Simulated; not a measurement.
Reactions of C3H8O (`CCCO`).

Computed with an electronic-structure code on PBE0-D4/def2-TZVP structures; ΔE is electronic, products minus reactants. CCSD(T)/CBS adds triple-zeta CCSD(T) − MP2 to the extrapolated MP2 energy (def2 sets, frozen cores). This one scheme is used for every species. Functionals use def2-TZVPP. def2 core potentials past Kr. For Ge, Zr outer-core shells are correlated without core-valence functions, which leaves a few kJ/mol of doubt a bond. Scalar relativity is left out up to krypton. Each species was taken in one conformer, which may not be the lowest.

```
                                                                     reaction  CCSD(T)/CBS(def2) (kJ/mol)
                                `CCCO` + `CCCC(C)CC` → `CCC(C)CC(C)C` + `CCO`                           ?
                                              `CCCO` + `BOC` → `BOCCO` + `CC`                           ?
                                            `CCCO` + `CCO` → `CC(O)CCO` + CH₄                         -34
                                 `CCCO` + `[SH][GeH3]` → `OC[S][GeH3]` + `CC`                          12
                                      `CCCO` + `O[SiH3]` → `CCCO[SiH3]` + H₂O                          -7
                                             `CCCO` + `C=N` → `C=NCC` + CH₃OH                          20
`CCCO` + `CC[O][Zr]([OH])([OH])[O]CC` → `CC[O][Zr]([OH])([O]CC)[O]CC` + CH₃OH                          45
                `CCCO` + `[F][Al]([F])[SiH3]` → `C[SiH2][Al]([F])[F]` + `CCO`                           ?
                                    `CCCO` + `CCCCCCCO` → `CCCCCCCCCCO` + H₂O                         -48
```

Q: Fill in the missing values. (Estimate.)

A: the program gave: `CCCO` + `CCCC(C)CC` → `CCC(C)CC(C)C` + `CCO`: -5.5 kJ/mol; `CCCO` + `BOC` → `BOCCO` + `CC`: -6.5 kJ/mol; `CCCO` + `[F][Al]([F])[SiH3]` → `C[SiH2][Al]([F])[F]` + `CCO`: -37.5 kJ/mol.

Largest T1 diagnostic: 0.015, for `CC[O][Zr]([OH])([OH])[O]CC`.

Wall times of runs on species here (3 to 33 atoms): PBE0-D4/def2-TZVPP single point (23 runs), 0.2 to 14 s each on 2 to 11 threads, plus one NVIDIA H100 GPU for 7 of the runs; CCSD(T)/def2-TZVPP single point (23 runs), 0.3 s to 12 min each on 2 to 11 threads, plus one NVIDIA H100 GPU for 7 of the runs. They ran on various AMD EPYC and Arm Neoverse processors (where recorded). Some hosts and some GPUs were shared, and the program was a development build.
